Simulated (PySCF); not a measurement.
Computed structure and properties of [Ra(CN)3]−

System: [Ra(CN)3]− (singlet); start: template (D3h). Method: PySCF 2.14.0, RKS TPSS, Ra CRENBL with ECP78, C def2-SVP, N def2-SVP; non-relativistic Hamiltonian with scalar-relativistic core potentials where named; density fitting; no spin-orbit coupling.

Input of the relaxation:

```python
mol = gto.M(atom='''
Ra    -0.00000     0.00000    -0.00000
C      2.80248     0.00000    -0.00000
N      3.97251     0.00001    -0.00000
C     -1.40124     2.42702     0.00000
N     -1.98626     3.44029     0.00000
C     -1.40124    -2.42702    -0.00000
N     -1.98625    -3.44030    -0.00000''',
    basis={'Ra': 'CRENBL', 'C': 'def2-SVP', 'N': 'def2-SVP'},
    ecp={'Ra': 'CRENBL'},
    charge=-1, spin=0)
mf = dft.RKS(mol, xc='TPSS')
mf.grids.atom_grid = (50, 194)
mf = mf.density_fit()  # fitting sets: Ra AutoAux, C def2-universal-JKFIT, N def2-universal-JKFIT
mf.conv_tol = 1e-08; mf.max_cycle = 55
mf.kernel(dm0)  # dm0: converged density of the start geometry
# quasi-Newton relaxation in Cartesian coordinates to a largest gradient under 0.00045 Eh/bohr, steps kept in the point group
```

Run from Python with OMP_NUM_THREADS=2; the lines above give its settings. Where DIIS fails, smearing, a level shift and second-order steps follow.
It took 18 s on 2 threads of AMD EPYC 9R45 96-Core Processor (Zen 5), on a shared host, from the converged density of the start.

Course of the relaxation:

```json
{"step": "0", "energy above end (eV)": "0.0512", "largest force component within the symmetry (eV/Å)": "1.244"}
{"step": "1", "energy above end (eV)": "0.0324", "largest force component within the symmetry (eV/Å)": "1.268"}
{"step": "2", "energy above end (eV)": "0.0086", "largest force component within the symmetry (eV/Å)": "0.328"}
{"step": "3", "energy above end (eV)": "0.0014", "largest force component within the symmetry (eV/Å)": "0.118"}
{"step": "4", "energy above end (eV)": "0.0001", "largest force component within the symmetry (eV/Å)": "0.056"}
{"step": "5", "energy above end (eV)": "0.0000", "largest force component within the symmetry (eV/Å)": "0.006"}
```

Relaxed geometry (D3h):

```xyz
7

Ra    0.0000    0.0000    0.0000
C     2.8653    0.0000    0.0000
N     4.0461    0.0000    0.0000
C    -1.4327    2.4814    0.0000
N    -2.0231    3.5040    0.0000
C    -1.4327   -2.4814    0.0000
N    -2.0231   -3.5040    0.0000
```

| contact | Å |
| --- | --- |
| Ra1–C2 (CN) | 2.865 |
| Ra1–C4 (CN) | 2.865 |
| Ra1–C6 (CN) | 2.865 |

On the finer grid (75, 302):

The HOMO is -3.04 eV, the LUMO is 1.22 eV and the dipole about the centre of mass is 0.00 D. The set of Mulliken populations of Ra1 outside the core potential is s 2.20, p 6.21, d 0.52 and the D3(BJ) dispersion energy (not in the energies) is -0.186 eV.

```json
{"atom": "Ra1", "Mulliken (e)": "1.08", "Löwdin (e)": "0.61", "spin (e)": "0.00"}
{"atom": "C2", "Mulliken (e)": "-0.45", "Löwdin (e)": "-0.37", "spin (e)": "0.00"}
{"atom": "N3", "Mulliken (e)": "-0.24", "Löwdin (e)": "-0.16", "spin (e)": "0.00"}
{"atom": "C4", "Mulliken (e)": "-0.45", "Löwdin (e)": "-0.37", "spin (e)": "0.00"}
{"atom": "N5", "Mulliken (e)": "-0.24", "Löwdin (e)": "-0.16", "spin (e)": "0.00"}
{"atom": "C6", "Mulliken (e)": "-0.45", "Löwdin (e)": "-0.37", "spin (e)": "0.00"}
{"atom": "N7", "Mulliken (e)": "-0.24", "Löwdin (e)": "-0.16", "spin (e)": "0.00"}
```

No frequency check is given for this geometry.

Taking off one CN (charge -1, singlet; the rest: singlet) in vacuum, both parts rigid, costs 3.33 eV; the small basis without counterpoise inflates it.

Rigid scan of CN along the line from its metal:

```
distance to C2 (Å)  energy (eV)
              2.57        0.284
              2.67        0.112
              2.77        0.025
              2.87        0.000
              2.97        0.020
              3.07        0.073
              3.27        0.239
              3.57        0.550
              3.97        0.960
              4.47        1.390
```

One start shape was tried, so this needn't be the lowest isomer.
